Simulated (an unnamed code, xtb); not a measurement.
Final energies of [H5O4Si]+ (drawn as O[Si](O)(O)[OH2+]), multiplicity 1 in kcal/mol relative to the start "every atom displaced at random, sigma 0.10 A", each level at its own relaxed geometry (xtb for GFN2-xTB, else the unnamed code in def2-TZVP; the unnamed code runs restricted). A star marks a level that ends at another structure (bonds, symmetry or shape) than PBE0. An optimiser finds the nearest stationary point, so a lower structure may exist.

The structure taken as zero, at PBE0/def2-TZVP:

```xyz
10

O      0.5238    -0.2450     1.6170
Si     0.3203    -0.0835     0.0499
O      0.2016    -1.3732    -0.8780
O      1.0658     1.1909    -0.5407
O     -1.4239     0.3587    -0.1221
H      0.3769    -1.0549     2.1123
H      0.8840    -1.6885    -1.4754
H      1.7500     1.6728    -0.0685
H     -1.7823     1.2024     0.1919
H     -1.9160     0.0202    -0.8864
```
Charge +1, spin multiplicity 1.

```
start                                                                                                                ends at PBE0 as  GFN2-xTB    PBE   PBE0
--------------------------------------------  --------------------------------------------------------------------------------------  --------  -----  -----
every atom displaced at random, sigma 0.10 A                                                                         same bonds (C1)       0.0    0.0    0.0
positions of Si2 and O3 exchanged             lost O–Si, Si–O, O–H; formed O–O, Si–H, O–O (bonds: 4 H–O, 1 H–Si, 2 O–O, 2 O–Si) (C1)     87.9*  238.9  256.0
```

* positions of Si2 and O3 exchanged, GFN2-xTB: OO[Si@H](O)[OH2+] (C1).
